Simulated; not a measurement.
Problem. Neutral californium: order these configurations by energy. Calculated with a radial shooting solver on a logarithmic mesh with Libxc functionals: scalar-relativistic Kohn-Sham, r2SCAN, spin-polarised, spherical densities, finite nucleus; meta-GGA in the generalised Kohn-Sham scheme; Fermi nuclear charge, rms radius of each element as measured or else 0.836 A^(1/3) + 0.57 fm. Open shells are filled with parallel spins first. [Rn] 5f10 6d1 7s1; [Rn] 5f10 7s1 7p1; [Rn] 5f10 7s2; [Rn] 5f9 6d1 7s2; [Rn] 5f9 7s2 7p1.

Solution. From the lowest, in eV above it: [Rn] 5f10 7s2 0.000; [Rn] 5f10 6d1 7s1 2.372; [Rn] 5f10 7s1 7p1 2.397; [Rn] 5f9 6d1 7s2 2.733; [Rn] 5f9 7s2 7p1 4.035.

Cost: 5 timed runs behind this needed 0.7 to 7.9 s of wall time each (median 0.7 s), on one thread (processor not recorded).
